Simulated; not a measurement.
`C[O][Mo](=[O])(=[O])[OH]` + H–F → `C[O][Mo](=[O])(=[O])[F]` + H₂O  (ligand exchange at a Mo–O bond)

Calculated with an electronic-structure code (gas phase, PBE0-D4/def2-TZVP geometries, no zero-point term in ΔE). CCSD(T)/CBS is the MP2 limit (def2-TZVPP, def2-QZVPP) plus CCSD(T) − MP2 in def2-TZVPP, frozen cores. This one scheme is used for every species. Functionals use def2-TZVPP. def2 core potentials past Kr. For Mo outer-core shells are correlated without core-valence functions, which leaves a few kJ/mol of doubt a bond. Each species was taken in one conformer, which may not be the lowest.

`C[O][Mo](=[O])(=[O])[OH]`:

Z-matrix (Å, degrees):
```
C
O 1 1.409
H 1 1.094 2 111.2
H 1 1.092 2 108.9 3 -120.5
H 1 1.093 2 109.1 3 120.6
Mo 2 1.847 1 135.3 3 -6.7
O 6 1.679 2 109.3 1 131.0
O 6 1.678 2 108.6 1 11.7
O 6 1.875 2 110.0 1 -107.7
H 9 0.961 6 122.8 2 -107.8
```

H–F:

```xyz
2

F    -0.180    0.297    0.302
H     0.180   -0.297   -0.302
```

`C[O][Mo](=[O])(=[O])[F]`:

```xyz
9

C    -0.481   -0.977    1.121
O     0.484   -0.341    0.314
Mo    0.523    0.885   -1.054
O    -1.051    1.252   -1.485
O     1.279    0.207   -2.384
F     1.415    2.412   -0.517
H    -0.464   -2.049    0.915
H    -1.480   -0.581    0.921
H    -0.225   -0.808    2.169
```

H₂O:

Cartesian coordinates in Å:
```
O 0.012 0.292 -0.257
H 0.690 0.040 0.373
H -0.703 -0.332 -0.116
```

```tsv
level	ΔE (kcal/mol)
PBE0-D4	-6.8
ωB97M-V	-7.5
```

Problem. What does CCSD(T)/CBS give? (Best estimate.)

Solution. The calculation gave: -6.3 kcal/mol. The listed levels differ from it by -0.5, -1.2 kcal/mol.

Problem. What do rigid-rotor, harmonic-oscillator terms from PBE0-D4/def2-TZVP frequencies (298.15 K, 1 bar) make of the CCSD(T)/CBS value? (Estimate.)

Solution. Computed: ΔZPE = +0.7 kcal/mol, ΔH = -5.6 kcal/mol, ΔS = 7 J/(mol·K), ΔG = -6.1 kcal/mol. Modes under 50 cm⁻¹ make the entropy rough.

Largest T1 diagnostic among the species: 0.024, so the coupled-cluster value is less sure than usual.

At CCSD(T), def2-SVP lies −0.8 kcal/mol from the extrapolated value and def2-TZVPP +0.2 kcal/mol. From r2SCAN to r2SCAN0 (25 % exact exchange), in def2-TZVPP and without D4, ΔE moves by +0.8 kcal/mol.

CCSD(T)/CBS has its own doubt, a few kJ/mol and more with outer-core shells, so smaller differences from it don't rank the levels.

Wall times of runs on species here (2 to 10 atoms): CCSD(T)/def2-QZVPP single point (2 runs), 0.75 to 1.4 s each on 2 threads; B97M-V/def2-TZVPP single point (4 runs), 0.45 to 12 s each on 2 to 4 threads; wB97M-V/def2-TZVPP single point (4 runs), 0.55 to 15 s each on 2 to 4 threads; MP2/def2-QZVPP single point (2 runs), 22 to 24 s each on 4 threads; PBE0-D4/def2-TZVP relaxation (4 runs), 0.76 to 48 s each on 2 to 4 threads; CCSD(T)/def2-TZVPP single point (4 runs), 0.25 s to 8.4 min each on 2 to 4 threads. They ran on Arm Neoverse V1 or Arm Neoverse V2 (where recorded). Some hosts were shared, and the program was a development build.
